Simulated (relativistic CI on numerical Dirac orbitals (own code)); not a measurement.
**Energy levels of Ds LXXII**

These numbers are calculated, not measured: Dirac-Coulomb-Breit CI, orbitals from a KLI potential per configuration, model QED (radiative potential, 1s self-energy scaled to tabulated hydrogen-like ionisation energies), unscaled Slater integrals (own radial code, finite nucleus).

CI space (outside the closed core [Ar] 3d10): 4s²4p⁶4d³, 4s²4p⁶4d²4f, 4s²4p⁵4d⁴, 4s4p⁶4d⁴, 4s4p⁶4d³4f, 4s²4p⁶4d4f5s, 4s²4p⁶4d²5s, 4s²4p⁶4d²5p, 4s²4p⁶4d²5d, 4s²4p⁵4d³5s, 4s²4p⁶4d4f², 4s²4p⁶4f³, 4s4p⁶4d4f³, 4s²4p⁶4f²5s, 4s²4p⁶4f²5p, 4s²4p⁶4d5s², 4s²4p⁶4f5s², 4s4p⁶4d4f5s², 4s²4p⁶5s²5p. Double excitations out of closed p, d and f shells are left out; levels of such configurations are missing from the list, as are those of other unlisted configurations, and high levels can miss mixing partners. These lack a partner that the ground configuration has and come out too high: 4s²4p⁶4d²5d, 4s²4p⁵4d³5s.

The lowest level is 4s²4p⁶4d³ ²D3/2, with 44 % of that term; Hund's rules for 4s²4p⁶4d³ give ⁴F with J = 3/2, of which the calculation keeps J, while another term leads.

| No. | Configuration | Term | J | E (Ry) | % | Lifetime (s) | jj configuration (%) |
| --- | --- | --- | --- | --- | --- | --- | --- |
| 1 | 4s²4p⁶4d³ | ²D | 3/2 | 0.0000 | 44 |  | 4d3/2^3 (100) |
| 2 | 4s²4p⁶4d³ | ⁴F | 5/2 | 10.2859 | 77 | 3.37e-08 | 4d3/2^2 4d5/2 (100) |
| 3 | 4s²4p⁶4d³ | ⁴P | 3/2 | 10.5524 | 38 | 4.37e-08 | 4d3/2^2 4d5/2 (100) |
| 4 | 4s²4p⁶4d³ | ²H | 9/2 | 10.8298 | 51 |  | 4d3/2^2 4d5/2 (100) |
| 5 | 4s²4p⁶4d³ | ⁴P | 1/2 | 10.8438 | 55 | 1.18e-07 | 4d3/2^2 4d5/2 (100) |
| 6 | 4s²4p⁶4d³ | ²G | 7/2 | 10.8625 | 51 | 1.55e-05 | 4d3/2^2 4d5/2 (100) |
| 7 | 4s²4p⁶4d³ | ²D | 5/2 | 12.1239 | 54 | 5.96e-07 | 4d3/2^2 4d5/2 (99) |
| 8 | 4s²4p⁶4d³ | ⁴F | 7/2 | 21.0075 | 74 | 2.06e-08 | 4d3/2 4d5/2^2 (100) |
| 9 | 4s²4p⁶4d³ | ⁴F | 9/2 | 21.3072 | 46 | 3.46e-08 | 4d3/2 4d5/2^2 (100) |
| 10 | 4s²4p⁶4d³ | ⁴P | 3/2 | 21.4955 | 39 | 1.95e-08 | 4d3/2 4d5/2^2 (100) |
| 11 | 4s²4p⁶4d³ | ²P | 1/2 | 21.6614 | 55 | 2.83e-08 | 4d3/2 4d5/2^2 (100) |
| 12 | 4s²4p⁶4d³ | ⁴P | 5/2 | 21.6653 | 50 | 3.22e-08 | 4d3/2 4d5/2^2 (100) |
| 13 | 4s²4p⁶4d³ | ²H | 11/2 | 21.8014 | 100 | 9.35e-08 | 4d3/2 4d5/2^2 (100) |
| 14 | 4s²4p⁶4d³ | ²F | 7/2 | 22.2062 | 72 | 7.38e-08 | 4d3/2 4d5/2^2 (100) |
| 15 | 4s²4p⁶4d³ | ²F | 5/2 | 22.2407 | 47 | 5.56e-08 | 4d3/2 4d5/2^2 (100) |
| 16 | 4s²4p⁵4d⁴ | ²P° | 3/2 | 22.4494 | 20 | 2.16e-11 | 4p3/2^3 4d3/2^4 (99) |
| 17 | 4s²4p⁶4d³ | ²D | 3/2 | 23.2672 | 86 | 4.73e-08 | 4d3/2 4d5/2^2 (99) |
| 18 | 4s²4p⁶4d³ | ²G | 9/2 | 32.0298 | 46 | 1.87e-08 | 4d5/2^3 (100) |
| 19 | 4s²4p⁵4d⁴ | ⁴D° | 5/2 | 32.2763 | 30 | 2.43e-11 | 4p3/2^3 4d3/2^3 4d5/2 (99) |
| 20 | 4s²4p⁶4d³ | ²P | 3/2 | 32.6751 | 47 | 1.83e-08 | 4d5/2^3 (100) |
| 21 | 4s²4p⁵4d⁴ | ⁴P° | 1/2 | 32.7473 | 27 | 1.43e-11 | 4p3/2^3 4d3/2^3 4d5/2 (99) |
| 22 | 4s²4p⁵4d⁴ | ²D° | 3/2 | 32.8138 | 26 | 2.81e-11 | 4p3/2^3 4d3/2^3 4d5/2 (99) |
| 23 | 4s²4p⁵4d⁴ | ²F° | 7/2 | 32.8313 | 26 | 2.88e-11 | 4p3/2^3 4d3/2^3 4d5/2 (98) |
| 24 | 4s²4p⁵4d⁴ | ⁴F° | 9/2 | 32.8456 | 26 | 2.97e-11 | 4p3/2^3 4d3/2^3 4d5/2 (99) |
| 25 | 4s²4p⁵4d⁴ | ²H° | 11/2 | 33.1063 | 31 | 6.16e-11 | 4p3/2^3 4d3/2^3 4d5/2 (99) |
| 26 | 4s²4p⁶4d³ | ²D | 5/2 | 33.1652 | 56 | 1.72e-08 | 4d5/2^3 (99) |
| 27 | 4s²4p⁵4d⁴ | ²F° | 7/2 | 33.2765 | 21 | 1.74e-11 | 4p3/2^3 4d3/2^3 4d5/2 (98) |
| 28 | 4s²4p⁵4d⁴ | ²F° | 5/2 | 33.5301 | 24 | 1.66e-11 | 4p3/2^3 4d3/2^3 4d5/2 (97) |
| 29 | 4s²4p⁵4d⁴ | ⁴D° | 3/2 | 33.8551 | 21 | 1.56e-11 | 4p3/2^3 4d3/2^3 4d5/2 (97) |
| 30 | 4s²4p⁵4d⁴ | ⁴D° | 5/2 | 33.9477 | 22 | 1.02e-11 | 4p3/2^3 4d3/2^3 4d5/2 (96) |

Energies count from the lowest computed level; ° marks odd parity; lifetimes are radiative, by E1, M1, E2, M2, E3 decay to levels of this space only; some are left blank where a channel outside the calculation adds to the decay or the decay crosses a small, uncertain gap. Filled j subshells are mostly left out of the jj labels.

The mean weight of the leading LS term, summed over parents, in these 30 levels is 45 %, and that of the leading jj configuration (from the same eigenvectors) 99 %, so jj coupling describes them better and the LS labels are nominal.

At this charge energies of transitions that change n are usually good to better than 1 %, and those within a shell (Δn = 0) to a few per cent.

LS names give the leading component of a level, which can be under half, so a name can repeat, a term be missing and a line seem to break the LS rules.

Time and hardware: the run behind this took 1.6 s (wall time) on one thread of Intel Xeon Platinum 8488C (Sapphire Rapids). The host was shared with other jobs, which can slow a run.
